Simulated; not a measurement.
One geometry of Te₂Ru₃C₉O₉⁺, that is Ru3(CO)9Te2 with one electron fewer, several levels of theory.

```yaml
crystal:
  periodic: [false, false, false]
  atoms:
    - {symbol: Ru, position_ang: [-0.483380, 0.929394, -0.797245]}
    - {symbol: C, position_ang: [-2.358864, 1.179417, -0.796409]}
    - {symbol: O, position_ang: [-3.503812, 1.351928, -0.891080]}
    - {symbol: C, position_ang: [-0.171742, 0.720803, -2.652124]}
    - {symbol: O, position_ang: [-0.071823, 0.635453, -3.806502]}
    - {symbol: C, position_ang: [-0.080067, 2.770984, -0.775446]}
    - {symbol: O, position_ang: [0.144958, 3.909425, -0.788936]}
    - {symbol: Ru, position_ang: [1.798840, -0.867874, -0.834902]}
    - {symbol: C, position_ang: [2.788790, -2.153329, 0.099491]}
    - {symbol: O, position_ang: [3.408403, -2.939790, 0.685972]}
    - {symbol: C, position_ang: [1.810726, -1.777050, -2.509367]}
    - {symbol: O, position_ang: [1.838520, -2.346954, -3.517550]}
    - {symbol: C, position_ang: [3.230099, 0.294954, -1.316464]}
    - {symbol: O, position_ang: [4.096045, 1.004724, -1.613304]}
    - {symbol: Ru, position_ang: [-1.222844, -0.197235, 1.774501]}
    - {symbol: C, position_ang: [-1.562367, 1.362713, 2.814684]}
    - {symbol: O, position_ang: [-1.771632, 2.315073, 3.440277]}
    - {symbol: C, position_ang: [-0.755869, -1.362477, 3.164540]}
    - {symbol: O, position_ang: [-0.457768, -2.073669, 4.031606]}
    - {symbol: C, position_ang: [-3.060186, -0.694154, 1.696403]}
    - {symbol: O, position_ang: [-4.174998, -1.008808, 1.674319]}
    - {symbol: Te, position_ang: [1.273967, 0.728416, 1.287668]}
    - {symbol: Te, position_ang: [-0.714985, -1.781903, -0.370125]}
basis:
  gaussian: {orbitals: def2-TZVP, fitting: {mean_field: def2-universal-jkfit}, initial_orbitals: start.molden}
total_charge: 1
magnetization: {spin_polarized: true, initial_magnetization: 1}
hamiltonian: {xc: {name: B3LYP}, dispersion: d4}
scf: {omitted_lower_state_checks: [starts]}
output: {orbitals: {seedname: orbitals}}
```

The file start.molden holds the orbitals of an earlier run on this structure, at another level or in another basis.

```sh
$ dft run in.yaml --threads 2 --pin off --events-out ev --progress --plain --max-ram 32768MiB --backend cuda --devices 0, --max-vram 18GiB
```

It prints (some lines left out):

```
Functional definition: B3LYP
2569 factors; integrals over basis functions are off by at most 1.0e0 eV
mean field evaluation 1: about -50113.0416 eV, gradient 1.1e1 eV
mean field evaluation 2: about -50113.3475 eV, gradient 2.8e-1 eV
mean field evaluation 4: about -50113.3542 eV, gradient 2.6e-3 eV
mean field evaluation 8: about -50113.3542 eV, gradient 2.6e-5 eV
mean field -50113.35416466 eV, -1841.6317974997 hartree, gradient 1.3e-5 eV, S^2 0.766413; 0 other end points of the search recorded, 0 dependent functions left out
reference -50113.35463951 eV, -1841.6318149503 hartree; 111, 110 occupied and 667, 668 virtual orbitals, 2569 factors
Total energy: -50116.20556018 eV, -1841.7365843524 hartree
Checks for a lower state left out: starts
```

Run time 14 s (2 threads of AMD EPYC 7R13 on a shared host and a share (18 GiB) of an NVIDIA H100 80GB HBM3), peak host memory 1.4 GiB.

The first input with `hamiltonian: {xc: pbe, dispersion: d4}` (abridged; 16 s):

```
Functional definition: PBE
mean field evaluation 16: about -50082.4847 eV, gradient 4.1e-6 eV
mean field -50082.48468688 eV, -1840.4973651154 hartree, gradient 4.1e-6 eV, S^2 0.754134
Total energy: -50084.24675264 eV, -1840.5621198378 hartree
Checks for a lower state left out: starts
```

First input, but with `gaussian: {orbitals: def2-TZVP, fitting: {mean_field: def2-universal-jkfit}}`, `hamiltonian: {xc: pbe0, dispersion: d4}` (abridged; 26 s):

```
Functional definition: PBE0
mean field evaluation 16: about -50076.0613 eV, gradient 8.3e-2 eV
mean field evaluation 32: about -50076.2746 eV, gradient 2.6e-5 eV
mean field -50076.27455995 eV, -1840.2691471603 hartree, gradient 1.3e-5 eV, S^2 0.775577
Total energy: -50077.84634368 eV, -1840.3269091468 hartree
Checks for a lower state left out: starts
```

Geometry: PBE-D4/def2-SVP, that of the neutral singlet.

In the def2 sets Ru, Te take a core potential; there is no spin–orbit coupling. B3LYP takes the VWN-RPA correlation. Single mean-field runs in def2-TZVP are fitted with def2-universal-jkfit.
